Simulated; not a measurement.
Species: neutral gold. Configuration: [Xe] 4f14 5d10 6s1.

Method: scalar-relativistic Kohn-Sham, LDA (Slater exchange, VWN5 correlation), spin-polarised, spherical densities, finite nucleus; open shells are filled with parallel spins first (spin-orbit coupling, left out, can overturn this in heavy ions); Fermi nuclear charge, rms radius 5.4371 fm; computed with a radial shooting solver on a logarithmic mesh with Libxc functionals.

Energy parts (hartree):
part                       energy
total                 -18997.1684
kinetic                21237.5054
electron-nucleus      -47268.0497
Hartree                 7385.1798
exchange-correlation    -351.8038

Orbitals (lengths in bohr, moments of r in powers of bohr):
| orbital | occ. | eigenvalue (hartree) | <r> |
|---|---|---|---|
| 1s up | 1 | -2964.811 | 0.01688 |
| 1s down | 1 | -2964.810 | 0.01688 |
| 2s up | 1 | -523.2006 | 0.07118 |
| 2s down | 1 | -523.2005 | 0.07118 |
| 2p up | 3 | -452.6642 | 0.06426 |
| 2p down | 3 | -452.6640 | 0.06426 |
| 3s up | 1 | -123.4779 | 0.1840 |
| 3s down | 1 | -123.4776 | 0.1840 |
| 3p up | 3 | -103.0081 | 0.1852 |
| 3p down | 3 | -103.0078 | 0.1852 |
| 3d up | 5 | -81.05464 | 0.1677 |
| 3d down | 5 | -81.05444 | 0.1677 |
| 4s up | 1 | -26.77376 | 0.4074 |
| 4s down | 1 | -26.77337 | 0.4074 |
| 4p up | 3 | -20.05600 | 0.4339 |
| 4p down | 3 | -20.05554 | 0.4339 |
| 4d up | 5 | -11.97516 | 0.4586 |
| 4d down | 5 | -11.97463 | 0.4586 |
| 4f up | 7 | -2.99770 | 0.4987 |
| 4f down | 7 | -2.99713 | 0.4987 |
| 5s up | 1 | -3.99398 | 0.9261 |
| 5s down | 1 | -3.99329 | 0.9259 |
| 5p up | 3 | -2.20722 | 1.072 |
| 5p down | 3 | -2.20563 | 1.071 |
| 5d up | 5 | -0.26533 | 1.630 |
| 5d down | 5 | -0.25589 | 1.612 |
| 6s up | 1 | -0.23291 | 2.830 |
| 6s down | 0 | -0.21099 | 2.847 |
| 6p up | 0 | -0.03891 | 4.590 |
| 6p down | 0 | -0.02386 | 5.065 |

The highest occupied level is 6s up at -6.338 eV. The density falls to 0.001 e/bohr^3 at r = 4.27 bohr.

Timing: the run behind this took 23 s (wall time) on one thread (processor not recorded).
